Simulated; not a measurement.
Sg5+, 101 electrons, occupied as [Rn] 5f14 6d1 (the NIST ground configuration). Calculated with a radial shooting solver on a logarithmic mesh with Libxc functionals: scalar-relativistic Kohn-Sham, Slater X-alpha with alpha = 0.947, spin-polarised, spherical densities, point nucleus; open shells are filled with parallel spins first (spin-orbit coupling, left out, can overturn this in heavy ions).

Unscreened Slater integrals over Kohn-Sham orbitals (hartree). They are taken over the spin-up orbitals.

integral,value
"F0(6d,6d)",0.51950
"F2(6d,6d)",0.28513
"F4(6d,6d)",0.19425
"F0(6d,5f)",0.63418
"F2(6d,5f)",0.20495
"F4(6d,5f)",0.10600
"G1(6d,5f)",0.081377
"G3(6d,5f)",0.070800
"G5(6d,5f)",0.056423
"F0(6d,6p)",0.58163
"F2(6d,6p)",0.29581
"G1(6d,6p)",0.33551
"G3(6d,6p)",0.21352
"F0(6d,6s)",0.61223
"G2(6d,6s)",0.16478
"F0(5f,5f)",1.0857
"F2(5f,5f)",0.54983
"F4(5f,5f)",0.36421
"F6(5f,5f)",0.26960
"F0(5f,6p)",0.79858
"F2(5f,6p)",0.33219
"G2(5f,6p)",0.17666
"G4(5f,6p)",0.13768
"F0(5f,6s)",0.93097
"G3(5f,6s)",0.26010
"F0(6p,6p)",0.68837
"F2(6p,6p)",0.37977
"F0(6p,6s)",0.75194
"G1(6p,6s)",0.45260
"F0(6s,6s)",0.84922

Derived for the open shells (J is the average intra-shell exchange parameter used in DFT+U). 6d: Racah B = F2/49 - 5 F4/441 = 0.003617 hartree, C = 35 F4/441 = 0.01542 hartree, C/B = 4.26, F4/F2 = 0.681, J = (F2 + F4)/14 = 0.03424 hartree.

The calculation behind this took 0.34 s on one thread (processor not recorded).
